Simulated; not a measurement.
Values are calculated unless marked as measured or tabulated.
All-electron atom: Es2+ in [Rn] 5f11 (the NIST ground configuration).

Level of theory: non-relativistic Kohn-Sham, PBEsol, spin-polarised, spherical densities, point nucleus; open shells are filled with parallel spins first (spin-orbit coupling, left out, can overturn this in heavy ions); relativity is left out, which matters for an element this heavy (a radial shooting solver on a logarithmic mesh with Libxc functionals).

Energy parts (hartree):
| part | energy |
|---|---|
| total | -30543.5229 |
| kinetic | 30537.3037 |
| electron-nucleus | -72447.0771 |
| Hartree | 11851.8561 |
| exchange-correlation | -485.6056 |

Orbitals (lengths in bohr, moments of r in powers of bohr; r(max) is where P^2 peaks):
orbital  occ.  eigenvalue (hartree)   r(max)
1s down     1             -4298.536  0.01014
1s up       1             -4298.536  0.01014
2s up       1             -756.9878  0.05476
2s down     1             -756.9858  0.05476
2p up       3             -734.3097  0.04233
2p down     3             -734.3085  0.04233
3s up       1             -195.5565   0.1473
3s down     1             -195.5358   0.1473
3p up       3             -184.2659   0.1378
3p down     3             -184.2467   0.1378
3d up       5             -163.1475   0.1070
3d down     5             -163.1330   0.1070
4s up       1             -51.37384   0.3183
4s down     1             -51.36462   0.3183
4p up       3             -46.02259   0.3142
4p down     3             -46.01287   0.3142
4d up       5             -36.00121   0.3006
4d down     5             -35.98998   0.3006
4f up       7             -21.99940   0.2511
4f down     7             -21.98273   0.2512
5s up       1             -11.50857   0.6415
5s down     1             -11.44363   0.6411
5p up       3              -9.33847   0.6573
5p down     3              -9.27159   0.6567
5d up       5              -5.48997   0.6952
5d down     5              -5.41980   0.6945
6s up       1              -1.90727    1.383
6s down     1              -1.86702    1.389
6p up       3              -1.31708    1.517
6p down     3              -1.28596    1.528
5f up       7              -0.98211   0.8137
5f down     4              -0.91620   0.8133
6d up       0              -0.51282    2.050
6d down     0              -0.50094    2.082
7s up       0              -0.46280    3.440
7s down     0              -0.45853    3.471

The highest occupied level is 5f down at -24.931 eV. The spin density at the nucleus is 0.076 e/bohr^3 (1s 0.001, 2s -0.263, 3s -0.465, 4s -0.126, 5s -1.620, 6s 2.548).

Time and hardware: the calculation behind this took 0.33 s (wall time) on one thread (processor not recorded).
